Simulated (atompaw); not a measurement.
copper: PAW (atompaw) pseudisation with PBEsol, scalar-relativistic reference atom.

```json
{
 "Element": "Cu",
 "Generator": "atompaw 4.2.0.5",
 "Type": "PAW",
 "Functional": "PBEsol",
 "Relativity": "scalar-relativistic",
 "Frozen core": "[Ar]",
 "Valence charge": "11",
 "Reference configuration": "3d10 4s1 4p0",
 "Partial waves": "4s (bound); 4s channel at 2.75 Ry; 4p (bound, empty); 4p channel at 0.85 Ry; 3d (bound); 3d channel at -0.05 Ry; 4f channel at -0.2 Ry",
 "Local potential": "bessel scheme, radius 2.05 bohr",
 "Core correction": "smooth core density matched at 1.75 bohr",
 "Augmentation charge": "sinc compensation charge, radius 2.20 bohr; PAW radius 2.35 bohr; waves and projectors: bloechl"
}
```

All-electron outer shells of the reference configuration (PBEsol, scalar-relativistic, ld1.x):

```
shell  level (eV)  outermost node (bohr)  outermost maximum (bohr)
   3s     -114.40                   0.29                      0.61
   3p      -72.00                   0.26                      0.62
   3d       -5.06                      –                      0.60
   4s       -4.61                   0.89                      2.27
   4p       -0.64                   0.98                      3.56
```

(1) Estimate the cutoffs (Ry, on a coarse ladder) from which the occupation-weighted sum of valence levels, in a spherical-Bessel basis at the reference potential, stays within 10 and 1 mRy of its value at 400 Ry.

(2) What does a ghost test show?

(3) Is the overlap operator S = 1 + Σ q|β⟩⟨β| positive definite (Bessel basis up to 400 Ry)?

(4) Which valence shell sets the plane-wave cutoff?

## Answers

(1) 35 Ry and 45 Ry.

(2) No extra level below or beside the all-electron valence levels (s, p, d, f tested). The logarithmic derivative shows an extra or strongly shifted pseudo pole above the reference energy (p near 0.70 Ry).

(3) Barely: its lowest eigenvalue is 0.001 (p channel).

(4) 3d: its level needs 35 Ry to come within 1 mRy, against 8 Ry for 4s.

Time and hardware: the atompaw run behind this took 4.8 s on one thread (processor not recorded).
